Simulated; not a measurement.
Coupled-cluster diagnostics for MnO3Br (MnBrO₃).

Geometry of the singlet (PBE0-D4/def2-SVP):

| atom | x (Å) | y (Å) | z (Å) |
| --- | --- | --- | --- |
| Mn1 | -0.1419 | 0.0213 | -0.1074 |
| O2 | -0.4397 | -1.3417 | -0.7446 |
| O3 | -1.3070 | 0.5015 | 0.7668 |
| O4 | 0.2385 | 1.0664 | -1.1636 |
| Br5 | 1.6502 | -0.2475 | 1.2487 |

Correlated methods freeze 17 core orbitals; core or outer-core shells of Mn, Br are correlated, in sets that lack core-valence functions. In CCSD on the charge 1 doublet the largest single amplitude is 0.26, so its Hartree–Fock determinant may place the open shell otherwise than the density functionals do.

(1) Estimate the CCSD(T) correlation energy, the shares of MP2 and (T), T1 and the reference's ⟨S²⟩ for: charge 0, singlet, own geometry in def2-SVP; charge 1, doublet, vertical in def2-SVP; and the rough time on 4 threads of Arm Neoverse V1 on a shared host.

Answers

(1) 
```csv
state,basis,correlation (eV),MP2 share (%),(T) share (%),T1,⟨S²⟩ (pure),wall time,remarks
"charge 0, singlet, own geometry",def2-SVP,-42.927,115.4,8.2,0.033,0.00 (0.00),25 s,"flagged by the program, restricted SCF unstable"
"charge 1, doublet, vertical",def2-SVP,-34.561,82.5,7.0,0.095,3.73 (0.75),78 s,"flagged by the program, large T1 (0.095), spin-contaminated (⟨S²⟩ 3.73)"
```
Customary marks for T1 are 0.02 (closed shells), 0.045 (open shells) and about 0.05 (3d metals). T1 exceeds 0.02 in 2 of 2 rows and 0.045 in 1; the higher it lies, the less the single-reference result can be trusted.
